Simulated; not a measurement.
Task: All-electron atom: Db4+ in [Hg] 5f14 6p5 6d1 7s1 (not the ground configuration). Method: Dirac Kohn-Sham, PBE, spin-unpolarised, spherical densities, finite nucleus; open shells are shared between the two j in proportion to 2j + 1; Fermi nuclear charge, rms radius 5.96 fm (estimated from 0.836 A^(1/3) + 0.57 fm); computed with a radial shooting solver on a logarithmic mesh with Libxc functionals. Some entries of the table are withheld. Estimate them.

orbital,occ.,eigenvalue (hartree),<r^2> (bohr^2),<1/r> (bohr^-1)
1s1/2,2,-5921.095,0.0001759,159.1
2s1/2,2,-1167.942,0.002528,41.68
2p1/2,2,-1134.118,0.001673,41.91
2p3/2,4,-855.8672,0.002825,26.61
3s1/2,2,-308.0589,0.01652,14.85
3p1/2,2,-291.9433,0.01457,14.82
3p3/2,4,-225.6695,0.02056,10.75
3d3/2,4,-200.4024,0.01516,10.65
3d5/2,6,-188.2041,0.01671,9.961
4s1/2,2,-85.64491,0.07477,6.357
4p1/2,2,-77.96436,0.07317,6.262
4p3/2,4,-59.58523,0.09801,4.873
4d3/2,4,-47.54499,(1),4.703
4d5/2,6,-44.38782,(2),4.459
4f5/2,6,-28.53068,0.08959,4.233
4f7/2,8,-27.62912,0.09289,4.142
5s1/2,2,-21.76640,0.2983,2.910
5p1/2,2,-18.47971,0.3140,2.802
5p3/2,4,-13.51489,0.4205,2.263
5d3/2,4,(3),0.4940,2.048
5d5/2,6,(4),0.5354,1.948
6s1/2,2,-4.69206,1.358,1.240
6p1/2,1.66667,-3.63067,1.611,1.126
6p3/2,3.33333,-2.74723,2.288,0.9059
5f5/2,6,(5),0.9052,1.499
5f7/2,8,(6),0.9552,1.458
6d3/2,0.4,-1.54943,3.879,0.6843
6d5/2,0.6,-1.47348,4.237,0.6509
7s1/2,1,-1.45729,6.735,0.5220
7p1/2,0,-1.18242,8.555,0.4613
7p3/2,0,-1.01556,11.19,0.3995
6f5/2,0,-0.65728,13.48,0.3518
6f7/2,0,-0.65179,13.79,0.3483

Result: 
(1) 4d3/2 <r^2> (bohr^2): 0.09430
(2) 4d5/2 <r^2> (bohr^2): 0.1016
(3) 5d3/2 eigenvalue (hartree): -8.71671
(4) 5d5/2 eigenvalue (hartree): -7.99310
(5) 5f5/2 eigenvalue (hartree): -2.56671
(6) 5f7/2 eigenvalue (hartree): -2.44194

Time and hardware: the run behind this needed 0.3 s on one thread (processor not recorded).
